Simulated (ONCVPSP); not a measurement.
## Scattering properties, ONCV potential for carbon

- Element: carbon
- Generator: ONCVPSP 4.0.1
- Type: optimised norm-conserving Vanderbilt (ONCV)
- Functional: PBEsol
- Relativity: scalar-relativistic
- Frozen core: [He]
- Valence charge: 4
- Reference configuration: 2s2 2p2
- Partial waves: 2s: rc 0.95 bohr, ncon 4, nbas 8, qcut 6 1/bohr, 3 projectors, debl 1.4 Ha; 2p: rc 2.45 bohr, ncon 4, nbas 8, qcut 4.8 1/bohr, 3 projectors, debl 3.6 Ha; d scattering state at 0.24 Ha: rc 2.00 bohr, ncon 5, nbas 8, qcut 4.7 1/bohr, 2 projectors, debl 0.7 Ha
- Local potential: polynomial inside 0.95 bohr (lpopt 5, dvloc0 6 Ha)
- Core correction: polynomial model core, fcfact 0.2

The phase is arctan(r·R′/R) of the radial function R(r), unwrapped; energies in Ha, scanned from -2 to 5 Ha. A pole is an energy at which the radial function vanishes at the test radius. The pseudo phase is shifted by a multiple of π to meet the all-electron one at the reference energy, and phase errors are pseudo minus all-electron; the curves can meet again beyond the range given. Levels narrower than the energy grid can be missing from the lists of poles.

For each channel, where are the poles, and over which energies does the pseudopotential scatter like the atom?

| channel | radius (bohr) | reference energy (Ha) | poles, all-electron | poles, pseudo | unbroken range about the reference energy with phases within 0.05 rad | phase error 1 Ha above the reference energy (rad) |
| --- | --- | --- | --- | --- | --- | --- |
| s | 0.96 | -0.50 | none | none | the whole range | +0.000 |
| p | 2.49 | -0.19 | 0.04, 2.55 | 0.04, 2.56 | below 0.7 | +0.085 |
| d | 2.03 | 0.24 | 2.60 | 2.60 | below 4.5 | +0.000 |

Note: ghosts flagged at negative energy: s at -233.7 eV; GHOST(+) flags only above 600 eV. A true bound ghost makes a file unfit for plane-wave use.

Phases in the d channel:

```tsv
E (Ha)	all-electron	pseudo
-1.98	1.283	1.283
-1.80	1.269	1.269
-1.62	1.253	1.253
-1.44	1.234	1.234
-1.26	1.212	1.212
-1.08	1.186	1.186
-0.90	1.155	1.155
-0.72	1.117	1.117
-0.54	1.068	1.068
-0.36	1.005	1.005
-0.18	0.921	0.921
0.00	0.803	0.803
0.18	0.632	0.632
0.36	0.380	0.380
0.54	0.032	0.032
0.72	-0.364	-0.364
0.90	-0.706	-0.706
1.08	-0.951	-0.951
1.26	-1.118	-1.118
1.44	-1.236	-1.236
1.62	-1.321	-1.321
1.80	-1.387	-1.387
1.98	-1.440	-1.440
2.16	-1.484	-1.484
2.34	-1.522	-1.522
2.52	-1.556	-1.556
2.70	-1.589	-1.589
2.88	-1.621	-1.621
3.06	-1.654	-1.655
3.24	-1.690	-1.691
3.42	-1.731	-1.732
3.60	-1.780	-1.781
3.78	-1.843	-1.845
3.96	-1.931	-1.936
4.14	-2.066	-2.076
4.32	-2.299	-2.320
4.50	-2.729	-2.775
4.68	-3.364	-3.421
4.86	-3.866	-3.905
```

The ONCVPSP run behind this took 5.2 s (wall time) on one thread (processor not recorded).
